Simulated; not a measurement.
Abstraction of F: C2H9FSi2 + Si2H3F2 → C2H9Si2 + Si2H3F3

Species: C2H9FSi2 `C[SiH2][SiH](C)F`, singlet; Si2H3F2 `F[SiH][SiH2]F`, doublet; C2H9Si2 `C[SiH][SiH2]C`, doublet; Si2H3F3 `F[SiH2][SiH](F)F`, singlet. A radical takes F: the energy is the difference in strength between two Si–F bonds in different surroundings.

Shapes, held fixed at every level: PBE0-D4/def2-TZVP. Flexible molecules stand in one conformer, not always the lowest. Programs: an electronic-structure code. Electronic energies: no zero-point or thermal term.

**Question.** Estimate ΔE of this reaction.

**Answer.** The highest level, CCSD(T)/CBS estimate, gives ΔE = -20.8 kJ/mol; the levels span -22.9 to -16.6. The column of differences is taken from that level and isn't an error. No measured value is set beside it here. Open shells run unrestricted. The CBS estimate extrapolates MP2 from def2-TZVPP and def2-QZVPP and adds CCSD(T) − MP2 in the triple-zeta set, cores frozen.

```csv
level,kind,ΔE (kJ/mol),less CCSD(T)/CBS estimate
HF/def2-TZVPP,Hartree–Fock,-18.6,+2.2
PBE-D4/def2-TZVPP,GGA,-16.6,+4.2
B3LYP-D4/def2-TZVPP,global hybrid,-16.6,+4.2
wB97M-V/def2-TZVPP,range-separated hybrid,-16.7,+4.1
CCSD(T)/def2-TZVPP,coupled cluster or CI,-22.9,-2.1
CCSD/def2-TZVPP,coupled cluster or CI,-22.7,-1.9
CCSD(T)/CBS estimate,coupled cluster or CI,-20.8,0.0
```

Timing: 19 of the runs behind this (inputs of 7 to 14 atoms) took 0.8 s to 4.3 min of wall time each (median 8 s), on 2 to 4 threads of various AMD EPYC and Arm Neoverse processors, plus one NVIDIA H100 GPU for 5 of the runs. The hosts and some GPUs were shared, so the times are rough. The program was a development build.
